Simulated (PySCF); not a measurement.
Here is a job for PySCF.
```python
from pyscf import gto, scf, dft

mol = gto.M(
    atom='''
C    -0.79640000    0.53010000    0.05840000
C     0.09700000   -0.67710000   -0.14880000
S     1.71710000   -0.49070000    0.67610000
H    -1.76070000    0.36040000   -0.41580000
H    -0.34760000    1.42080000   -0.37700000
H    -0.95460000    0.70670000    1.11970000
H    -0.33710000   -1.56940000    0.30160000
H     0.27990000   -0.86670000   -1.20670000
H     2.10240000    0.58600000   -0.00740000
''',
    basis='6-31g*',
    spin=2,
    verbose=4,
)

mf = dft.UKS(mol)
mf.xc = 'b3lyp'
mf = mf.density_fit(auxbasis='def2-universal-jkfit')
mf.kernel()
```

Q: The input sets a triplet of ethanethiol, an excited state. Give the energy of its highest occupied alpha orbital at the level DF-B3LYP/6-31G* (PySCF).

A: -1.32 eV

Q: Estimate the <S^2> that DF-B3LYP/6-31G* returns for this input.

A: 2.003

Q: What is the computed nuclear repulsion energy (DF-B3LYP/6-31G*)?

A: 107.6734 Eh

Ethanethiol's ground state is a singlet. The orbital energy and <S^2> belong to the triplet on which the SCF converged, which isn't shown to be the lowest triplet.
